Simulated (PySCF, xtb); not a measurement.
C3H9FSi2, SMILES F/C=C(/[SiH3])C[SiH3]. The values are those of a single conformer.

Harmonic wavenumbers (cm⁻¹) from xtb 6.7.1 with GFN2-xTB at its own minimum, in rising order: 49, 78, 104, 131, 205, 239, 256, 432, 448, 507, 528, 551, 578, 711, 745, 764, 773, 775, 786, 788, 794, 806, 848, 1033, 1093, 1192, 1205, 1277, 1470, 1670, 2242, 2249, 2259, 2260, 2276, 2293, 2966, 2981, 3085.

What does PBE-D3(BJ)/def2-SVP run with PySCF give at its own minimum? (The exact figures need the calculation; the answer reports its results.)

51, 114, 122, 128, 195, 235, 248, 427, 462, 487, 560, 636, 645, 733, 748, 827, 852, 876, 895, 898, 910, 914, 924, 1026, 1125, 1134, 1163, 1307, 1380, 1647, 2155, 2156, 2159, 2171, 2174, 2180, 2979, 3041, 3122. Paired by order, the mean absolute difference is 53 cm⁻¹ and the zero-point energies are 62.1 and 62.6 kcal/mol.
